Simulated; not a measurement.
Reactions of `C[NH][InH][F]`.

Gas-phase electronic energies from the program, PBE0-D4/def2-TZVP geometries. CCSD(T)/CBS is the MP2 limit (def2-TZVPP, def2-QZVPP) plus CCSD(T) − MP2 in def2-TZVPP, frozen cores. This one scheme is used for every species. DFT in def2-TZVPP. Open shells (•) are unrestricted, without spin–orbit coupling. Elements past krypton have def2 core potentials. For Ge, In outer-core shells are correlated without core-valence functions, which leaves a few kJ/mol of doubt a bond. Scalar relativity is left out up to krypton. One conformer a species, not always the lowest.

```json
{"reaction": "`C[NH][InH][F]` + `S[CH](S)[GeH3]` → `[F][InH][GeH3]` + `CNC(S)S`", "CCSD/CBS(def2) (kJ/mol)": "-2", "B2PLYP (kJ/mol)": "-12", "ωB97M-V (kJ/mol)": "-15"}
{"reaction": "`C[NH][InH][F]` → `[F][InH2]` + `C=N`", "CCSD/CBS(def2) (kJ/mol)": "141", "B2PLYP (kJ/mol)": "129", "ωB97M-V (kJ/mol)": "133"}
{"reaction": "`C[NH][InH][F]` + `[F][In]([F])[SH]` → `[F][InH][SH]` + `C[NH][In]([F])[F]`", "CCSD/CBS(def2) (kJ/mol)": "4", "B2PLYP (kJ/mol)": "3", "ωB97M-V (kJ/mol)": "4"}
{"reaction": "`C[NH][InH][F]` + `NC(F)=C=O` → `C[NH][In]([F])[F]` + `NC=C=O`", "CCSD/CBS(def2) (kJ/mol)": "-139", "B2PLYP (kJ/mol)": "-133", "ωB97M-V (kJ/mol)": "-123"}
{"reaction": "`C[NH][InH][F]` → `[F][InH]`• + `C[NH]`•", "CCSD/CBS(def2) (kJ/mol)": "296", "B2PLYP (kJ/mol)": "274", "ωB97M-V (kJ/mol)": "289"}
{"reaction": "`C[NH][InH][F]` + `OC(S)S` → `C[NH][InH][OH]` + `FC(S)S`", "CCSD/CBS(def2) (kJ/mol)": "52", "B2PLYP (kJ/mol)": "52", "ωB97M-V (kJ/mol)": "52"}
{"reaction": "`C[NH][InH][F]` + H₂O → `[OH][InH][F]` + CH₃NH₂", "CCSD/CBS(def2) (kJ/mol)": "-8", "B2PLYP (kJ/mol)": "-15", "ωB97M-V (kJ/mol)": "-13"}
{"reaction": "`C[NH][InH][F]` + H₂O → `C[NH][InH][OH]` + H–F", "CCSD/CBS(def2) (kJ/mol)": "42", "B2PLYP (kJ/mol)": "44", "ωB97M-V (kJ/mol)": "45"}
{"reaction": "`C[NH][InH][F]` + H₂S → `[F][InH][SH]` + CH₃NH₂", "CCSD/CBS(def2) (kJ/mol)": "-76", "B2PLYP (kJ/mol)": "-79", "ωB97M-V (kJ/mol)": "-81"}
{"reaction": "`C[NH][InH][F]` + `CC(C)[NH][AlH][F]` → `CC(C)[NH][InH][F]` + `C[NH][AlH][F]`", "CCSD/CBS(def2) (kJ/mol)": "-4", "B2PLYP (kJ/mol)": "-1", "ωB97M-V (kJ/mol)": "-2"}
```

(1) Give the CCSD(T)/CBS values in the same order. (An estimate is asked.)

Largest T1 diagnostic: 0.021, for `[F][InH]`•.

Answers

(1) Computed: -2, 143, 4, -139, 307, 52, -7, 40, -75, -5 kJ/mol.

Wall-clock times of runs on species here (2 to 15 atoms): PBE0-D4/def2-TZVPP single point (24 runs), 0.15 to 22 s each on 2 to 4 threads, plus one NVIDIA H100 GPU for 2 of the runs; wB97M-V/def2-TZVPP single point (24 runs), 0.55 to 35 s each on 2 to 4 threads, plus one NVIDIA H100 GPU for 2 of the runs; CCSD(T)/def2-TZVPP single point (24 runs), 0.25 s to 4.1 min each on 2 to 4 threads, plus one NVIDIA H100 GPU for 5 of the runs; PBE0-D4/def2-TZVP vibrational analysis (20 runs), 0.8 s to 4.1 min each on 2 to 4 threads. They ran on various AMD EPYC, Arm Neoverse and Intel Xeon processors (where recorded). Some hosts and some GPUs were shared with other jobs. The program was a development build.
